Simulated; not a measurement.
Problem. Neutral seaborgium: order these configurations by energy. All-electron calculation, Dirac Kohn-Sham, relativistic LDA (MacDonald-Vosko exchange, VWN5 correlation), spin-unpolarised, spherical densities, finite nucleus; Fermi nuclear charge, rms radius of each element as measured or else 0.836 A^(1/3) + 0.57 fm. Program: a radial shooting solver on a logarithmic mesh with Libxc functionals. Sub-shells are occupied by j as written (lower j first in brackets). [Rn] 5f14 6d(3/2: 3, 5/2: 0) 7s2 7p(1/2: 1, 3/2: 0); [Rn] 5f14 6d(3/2: 4, 5/2: 0) 7s1 7p(1/2: 1, 3/2: 0); [Rn] 5f14 6d(3/2: 4, 5/2: 0) 7s2; [Rn] 5f14 6d(3/2: 4, 5/2: 1) 7s1.

Solution. From the lowest, in eV above it: [Rn] 5f14 6d(3/2: 4, 5/2: 0) 7s2 0.000; [Rn] 5f14 6d(3/2: 3, 5/2: 0) 7s2 7p(1/2: 1, 3/2: 0) 2.550; [Rn] 5f14 6d(3/2: 4, 5/2: 1) 7s1 3.824; [Rn] 5f14 6d(3/2: 4, 5/2: 0) 7s1 7p(1/2: 1, 3/2: 0) 4.545.

Timing: 4 timed runs behind this took 0.3 to 5.5 s of wall time each, on one thread (processor not recorded).
